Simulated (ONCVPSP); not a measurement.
## An odd input for ONCVPSP 4.0.1 (U)

Command:

```bash
oncvpsp.x < U.dat > U.out
```

Input:

```
# ATOM AND REFERENCE CONFIGURATION
# atsym  z   nc   nv     iexc    psfile
  U 92.00   13    5        3      upf
#
#   n    l    f
    1    0    2.00
    2    0    2.00
    2    1    6.00
    3    0    2.00
    3    1    6.00
    3    2   10.00
    4    0    2.00
    4    1    6.00
    4    2   10.00
    4    3   14.00
    5    0    2.00
    5    1    6.00
    5    2   10.00
    5    3    3.00
    6    0    2.00
    6    1    6.00
    6    2    1.00
    7    0    2.00
#
# PSEUDOPOTENTIAL AND OPTIMIZATION
# lmax
    3
#
#   l,   rc,      ep,       ncon, nbas, qcut
    0    2.15    0.00    4    7    5.60
    1    2.95    0.00    4    3    4.90
    2    4.00    0.00    5    9    3.70
    3    1.95    0.00    3    8   10.00
#
# LOCAL POTENTIAL
# lloc, lpopt,  rc(5),   dvloc0
    4    1    1.95    0.00
#
# VANDERBILT-KLEINMAN-BYLANDER PROJECTORs
# l, nproj, debl
    0    2    1.30
    1    2    2.90
    2    2    2.20
    3    2    2.00
#
# MODEL CORE CHARGE
# icmod, fcfact, rcfact
    0    0.00    0.00
#
# LOG DERIVATIVE ANALYSIS
# epsh1, epsh2, depsh
   -3.00    5.00    0.02
#
# OUTPUT GRID
# rlmax, drl
    6.00    0.01
#
# TEST CONFIGURATIONS
# ncnf
    4
# nvcnf
#   n    l    f
    5
    5    3    3.00
    6    0    2.00
    6    1    6.00
    6    2    1.00
    7    0    1.00
#
    5
    5    3    3.00
    6    0    2.00
    6    1    6.00
    6    2    1.00
    7    0    0.00
#
    5
    5    3    3.00
    6    0    2.00
    6    1    6.00
    6    2    0.00
    7    0    0.00
#
    6
    5    3    3.00
    6    0    2.00
    6    1    6.00
    6    2    1.00
    7    0    1.00
    7    1    1.00
#
```

This is an input that runs to its end, with one change: nbas of l = 1 set to 3. The unchanged file is no sound one. Note: no bound ghost flagged; GHOST(+) flagged for s at 63.8 eV.

How does the run end?

The program refuses the input: "test_data: must have ncon+3 <= nbas <= ncon+5, l= 1".

```
ONCVPSP  (Optimized Norm-Conservinng Vanderbilt PSeudopotential)
scalar-relativistic version 4.0.1

test_data: must have ncon+3 <= nbas <= ncon+5, l=   1
 for nproj=2
ERROR: test_data found   1 ERROR; stopping
```
